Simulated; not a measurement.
Geometry optimisation, RKS B3LYP-D4/STO-3G.

Input:

```yaml
crystal:
  periodic: [false, false, false]
  atoms:
    - { symbol: B, position_ang: [-1.2102, -1.0829, -0.1119] }
    - { symbol: C, position_ang: [-0.0174, -0.0793, -0.4203] }
    - { symbol: C, position_ang: [1.2633, -0.824, -0.1672] }
    - { symbol: F, position_ang: [0.0251, 0.3041, -1.7567] }
    - { symbol: C, position_ang: [-0.0949, 1.1534, 0.42] }
    - { symbol: "N", position_ang: [-1.0004, 2.062, 0.2151] }
    - { symbol: H, position_ang: [-1.3558, -2.0415, -0.7274] }
    - { symbol: H, position_ang: [-2.0106, -0.7534, 0.7073] }
    - { symbol: H, position_ang: [1.3266, -1.79577, -0.80524] }
    - { symbol: H, position_ang: [1.31873, -1.19428, 0.90119] }
    - { symbol: H, position_ang: [2.15245, -0.21806, -0.3669] }
    - { symbol: H, position_ang: [0.6352, 1.3247, 1.2611] }
    - { symbol: H, position_ang: [-1.105, 2.9213, 0.7822] }
basis:
  gaussian: { orbitals: STO-3G }
hamiltonian:
  xc: b3lyp
  dispersion: d4
relax:
  f_tol: 0.015
  max_steps: 40
output:
  orbitals: {}
```

Launched with:

```bash
$ dft run input.yaml --threads 1 --pin off --max-ram 2048MiB --backend cpu --events-out ev --progress --plain --runs-dir out
```

Problem. Where does it end, and by what steps?

Solution. It converged. Limits of this set-up: minimal basis. After 34 steps the energy has fallen by 0.989 eV; H7 moved furthest, 1.55 Å.

```tsv
step	energy less start (eV)	largest force component (eV/Å)	accepted
0	0.0000	4.128	yes
2	-0.7503	1.029	yes
4	-0.8143	0.596	yes
6	-0.8472	0.088	yes
8	-0.8751	0.351	yes
10	-0.9252	0.210	yes
12	-0.9398	0.120	yes
14	-0.9511	0.384	yes
16	-0.9500	0.487	no
18	-0.9690	0.065	yes
20	-0.9714	0.143	yes
22	-0.9739	0.071	yes
24	-0.9774	0.338	yes
26	-0.9835	0.159	yes
28	-0.9874	0.194	yes
30	-0.9890	0.028	yes
32	-0.9892	0.026	yes
34	-0.9893	0.005	yes
```

```xyz
13
Properties=species:S:1:pos:R:3
B -1.261 -0.838 -0.081
C 0.105 -0.211 -0.567
C 1.444 -0.875 -0.078
F 0.200 0.141 -1.929
C -0.222 1.062 0.332
N -1.189 1.875 -0.059
H -2.216 -0.747 -0.754
H -1.325 -1.316 0.988
H 1.612 -1.815 -0.624
H 1.388 -1.098 0.997
H 2.298 -0.205 -0.264
H 0.354 1.154 1.278
H -1.260 2.648 0.692
```

Whether the end is a true minimum wasn't checked by a vibrational analysis.

The run took 110 s on 1 thread of Arm Neoverse V2, with other jobs on the host, peak memory 0.14 GiB.
